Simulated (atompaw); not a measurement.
## Pseudopotential generation for oxygen (O): PAW (atompaw), PBE, scalar-relativistic.

* Element: O
* Generator: atompaw 4.2.0.5
* Type: PAW
* Functional: PBE
* Relativity: scalar-relativistic
* Frozen core: [He]
* Valence charge: 6
* Reference configuration: 2s2 2p3 (charge +1)
* Partial waves: 2s (bound): rc 1.00 bohr; 2s channel at -2.55 Ry: rc 0.65 bohr; 2p (bound): rc 1.00 bohr; 2p channel at -0.45 Ry: rc 1.00 bohr; 3d channel at 0.15 Ry: rc 1.00 bohr; 3d channel at 0.5 Ry: rc 1.00 bohr
* Local potential: bessel scheme, radius 0.85 bohr
* Core correction: smooth core density matched at 0.60 bohr
* Augmentation charge: besselshape compensation charge, radius 0.75 bohr; PAW radius 1.00 bohr; waves and projectors: custom polynom gramschmidtortho

Question: Does the generator finish with these settings?

Answer: No. atompaw 4.2.0.5 stopped with "atompaw: The overlap operator has at least one negative eigenvalue!": the overlap operator built from these waves and projectors is not positive definite.

Cost: the atompaw run behind this lasted 0.27 s of wall time on one thread (processor not recorded).
